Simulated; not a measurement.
Results of a calculation; reference values are marked as such.
Fm+, configuration [Rn] 5f12 7s1.

Code: a radial shooting solver on a logarithmic mesh with Libxc functionals. Model: Dirac Kohn-Sham, exchange-only PBE, spin-unpolarised, spherical densities, point nucleus; open shells fill j = l - 1/2 first.

Energy parts (eV):
| part | energy |
|---|---|
| total | -950130.54 |
| kinetic | 1232619.71 |
| electron-nucleus | -2516919.72 |
| Hartree | 349273.46 |
| exchange | -15104.00 |

Orbitals (lengths in bohr, moments of r in powers of bohr):
1s1/2: occ. 2; eigenvalue (eV) -142574.4; <1/r> 145.0
2s1/2: occ. 2; eigenvalue (eV) -27511.30; <1/r> 37.36
2p1/2: occ. 2; eigenvalue (eV) -26579.56; <1/r> 37.16
2p3/2: occ. 4; eigenvalue (eV) -20722.96; <1/r> 25.12
3s1/2: occ. 2; eigenvalue (eV) -7125.220; <1/r> 13.41
3p1/2: occ. 2; eigenvalue (eV) -6705.217; <1/r> 13.27
3p3/2: occ. 4; eigenvalue (eV) -5326.173; <1/r> 10.07
3d3/2: occ. 4; eigenvalue (eV) -4690.807; <1/r> 9.977
3d5/2: occ. 6; eigenvalue (eV) -4426.403; <1/r> 9.396
4s1/2: occ. 2; eigenvalue (eV) -1902.419; <1/r> 5.744
4p1/2: occ. 2; eigenvalue (eV) -1709.347; <1/r> 5.619
4p3/2: occ. 4; eigenvalue (eV) -1334.972; <1/r> 4.523
4d3/2: occ. 4; eigenvalue (eV) -1037.352; <1/r> 4.351
4d5/2: occ. 6; eigenvalue (eV) -971.0410; <1/r> 4.146
4f5/2: occ. 6; eigenvalue (eV) -578.8029; <1/r> 3.908
4f7/2: occ. 8; eigenvalue (eV) -560.3862; <1/r> 3.831
5s1/2: occ. 2; eigenvalue (eV) -440.2597; <1/r> 2.605
5p1/2: occ. 2; eigenvalue (eV) -360.9601; <1/r> 2.487
5p3/2: occ. 4; eigenvalue (eV) -263.9969; <1/r> 2.067
5d3/2: occ. 4; eigenvalue (eV) -149.7982; <1/r> 1.847
5d5/2: occ. 6; eigenvalue (eV) -135.5032; <1/r> 1.764
5f5/2: occ. 6; eigenvalue (eV) -11.4599; <1/r> 1.226
5f7/2: occ. 6; eigenvalue (eV) -9.5112; <1/r> 1.182
6s1/2: occ. 2; eigenvalue (eV) -65.3240; <1/r> 1.077
6p1/2: occ. 2; eigenvalue (eV) -41.9783; <1/r> 0.9494
6p3/2: occ. 4; eigenvalue (eV) -27.3874; <1/r> 0.7606
6d3/2: occ. 0; eigenvalue (eV) -5.9267; <1/r> 0.4249
6d5/2: occ. 0; eigenvalue (eV) -5.3842; <1/r> 0.3897
7s1/2: occ. 1; eigenvalue (eV) -9.0736; <1/r> 0.3504
7p1/2: occ. 0; eigenvalue (eV) -5.6803; <1/r> 0.2717
7p3/2: occ. 0; eigenvalue (eV) -4.6728; <1/r> 0.2305

The highest occupied level is 7s1/2 at -9.074 eV. The density falls to 0.001 e/bohr^3 at r = 4.39 bohr. Summed over all electrons, <r^2> = 68.27 bohr^2, which gives a Langevin (diamagnetic) susceptibility term of -54.1 x 10^-6 cm^3/mol.

Cost: the run behind this took 0.25 s of wall time on one thread (processor not recorded).
